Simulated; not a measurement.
Reactions of CH₂Cl₂ (`ClCCl`).

Gas-phase electronic energies from the program, PBE0-D4/def2-TZVP geometries. CCSD(T)/CBS adds triple-zeta CCSD(T) − MP2 to the extrapolated MP2 energy (def2 sets, frozen cores). Small cases extrapolate CCSD(T) itself. Open shells (•) are unrestricted, without spin–orbit coupling. Spin–orbit coupling would lower the free atoms: a little for C, Cl. Bonds to Ga, Se are less sure, by a few kJ/mol each and by 10 to 20 or more in all where they break to atoms, as the def2 sets lack core-valence functions. Scalar relativity is left out up to krypton. One conformer a species, not always the lowest.

Problem. Order these by ΔE at CCSD(T)/CBS, lowest first. (Best estimate.)
A. `ClCCl` → `Cl[C]Cl` + H₂
B. `ClCCl` + `[GaH2][SeH]` → `Cl[CH2][GaH][SeH]` + HCl
C. `ClCCl` → C• + 2 Cl• + 2 H•
D. `ClCCl` + `C[SiH2]F` → `C[SiH](F)CCl` + HCl
E. `ClCCl` → Cl₂ + `[CH2]` (triplet)

Solution. D (-75.2 kJ/mol), B (-63.6 kJ/mol), A (+358.6 kJ/mol), E (+507.8 kJ/mol), C (+1551.6 kJ/mol).

Largest T1 diagnostic: 0.020, for `Cl[C]Cl`.

Extrapolated directly: `ClCCl` → `Cl[C]Cl` + H₂; `ClCCl` → Cl₂ + `[CH2]` (triplet); `ClCCl` → C• + 2 Cl• + 2 H•.

Wall-clock times of runs on species here (2 to 11 atoms): PBE0-D4/def2-TZVP vibrational analysis (8 runs), 0.15 to 59 s each; PBE0-D4/def2-TZVP relaxation (10 runs), 0.15 to 25 s each. They ran on 2 to 4 threads of various AMD EPYC, Arm Neoverse and Intel Xeon processors (where recorded). Some hosts were shared, and the program was a development build.
